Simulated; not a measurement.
Reactions of CH9NOSi2, SMILES `C[SiH](N)[SiH2]O`.

Calculated with an electronic-structure code (gas phase, PBE0-D4/def2-TZVP geometries, no zero-point term in ΔE). CCSD(T)/CBS adds triple-zeta CCSD(T) − MP2 to the extrapolated MP2 energy (def2 sets, frozen cores). This one scheme is used for every species, atoms too. No spin–orbit coupling; open shells (•) take unrestricted orbitals. Spin–orbit coupling would lower the free atoms: a little for C, O, Si. def2 core potentials past Kr. Bonds to Ge, Te, Zn are less sure, by a few kJ/mol each and by 10 to 20 or more in all where they break to atoms, as the def2 sets lack core-valence functions. Scalar relativity is left out up to krypton. One conformer a species, not always the lowest.

```tsv
reaction	CCSD/CBS(def2) (kcal/mol)
`C[SiH](N)[SiH2]O` → C• + 9 H• + N• + O• + 2 Si•	1157.5
`C[SiH](N)[SiH2]O` + `FBS` → `O[SiH2]SBF` + `C[SiH2]N`	-19.0
`C[SiH](N)[SiH2]O` → `C[SiH2]N[SiH2]O`	-22.9
`C[SiH](N)[SiH2]O` + `[Cl][Ge]([Cl])([Cl])[Cl]` → `C[SiH](Cl)[SiH2]O` + `[NH2][Ge]([Cl])([Cl])[Cl]`	-4.9
`C[SiH](N)[SiH2]O` + `[AlH2][SiH2][ZnH]` → `O[SiH2][SiH2][ZnH]` + `C[SiH](N)[AlH2]`	4.2
`C[SiH](N)[SiH2]O` + HCl → `C[SiH](Cl)[SiH2]O` + NH₃	-14.6
`C[SiH](N)[SiH2]O` + CH₃NH₂ → `CN[SiH](C)N` + `O[SiH3]`	-19.8
`C[SiH](N)[SiH2]O` + H₂Te → `C[SiH](N)[TeH]` + `O[SiH3]`	-20.3
`C[SiH](N)[SiH2]O` + `NC[SiH3]` → `NC([SiH3])[SiH2]O` + `C[SiH2]N`	-3.3
`C[SiH](N)[SiH2]O` + `NC[O][GeH3]` → `O[SiH2][O][GeH3]` + `C[SiH](N)CN`	-46.8
```

(1) Give the CCSD(T)/CBS values in the same order. (Best estimate.)

Largest T1 diagnostic: 0.015, for `[AlH2][SiH2][ZnH]`.

Answers

(1) The calculation gave: 1171.6, -18.7, -22.2, -4.6, 4.6, -14.5, -19.1, -20.0, -3.2, -45.8 kcal/mol.

Wall times of runs on species here (2 to 15 atoms): PBE0-D4/def2-TZVP relaxation (23 runs), 0.65 to 94 s each on 2 to 4 threads, plus one NVIDIA H100 GPU for one of the runs; PBE0-D4/def2-TZVP vibrational analysis (14 runs), 1.5 s to 3 min each on 2 to 4 threads. They ran on various AMD EPYC, Arm Neoverse and Intel Xeon processors (where recorded). Some hosts and some GPUs were shared with other jobs. The program was a development build.
